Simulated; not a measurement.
The numbers below are computed, except where a source is named.
The nobelium ion No4+, configuration [Xe] 4f14 5d10 5f12 6s1 6p6 6d1 (not the ground configuration). Code: a radial shooting solver on a logarithmic mesh with Libxc functionals. Model: scalar-relativistic Kohn-Sham, r2SCAN, spin-polarised, spherical densities, finite nucleus; open shells are filled with parallel spins first (spin-orbit coupling, left out, can overturn this in heavy ions); meta-GGA in the generalised Kohn-Sham scheme; Fermi nuclear charge, rms radius 5.9 fm (estimated from 0.836 A^(1/3) + 0.57 fm).

Radial electron density D(r) = 4 pi r^2 rho(r):

```
   r/bohr * D(r) (the largest magnitude, 206, reaches the edge; | marks zero)
 0.001409 |              *
 0.001895 |                   *
 0.002568 |                          *
  0.00348 |                                *
 0.004679 |                                     *
 0.006342 |                                        *
 0.008595 |                                       *
  0.01156 |                                    *
  0.01566 |                                  *
  0.02122 |                                        *
  0.02853 |                                                  *
  0.03867 |                                                      *
  0.05241 |                                              *
  0.07047 |                                            *
   0.0955 |                                                     *
   0.1294 |                                               *
    0.174 |                                  *
   0.2358 |                                        *
   0.3171 |                               *
   0.4297 |               *
   0.5824 |              *
    0.783 |          *
    1.061 |     *
    1.438 |  *
    1.934 |*
    2.621 *
    3.552 *
    4.775 *
```

D(r) has 5 maxima, at r = 0.00682, 0.0363, 0.103, 0.247, 0.564 bohr, and minima at 0.0146, 0.0640, 0.178, 0.492 bohr, inside which lie 1.81, 10.67, 30.22, 62.93 electrons.

Cost: the run behind this needed 0.28 s of wall time on one thread of Arm Neoverse V2. The host was shared, so the time is rough.
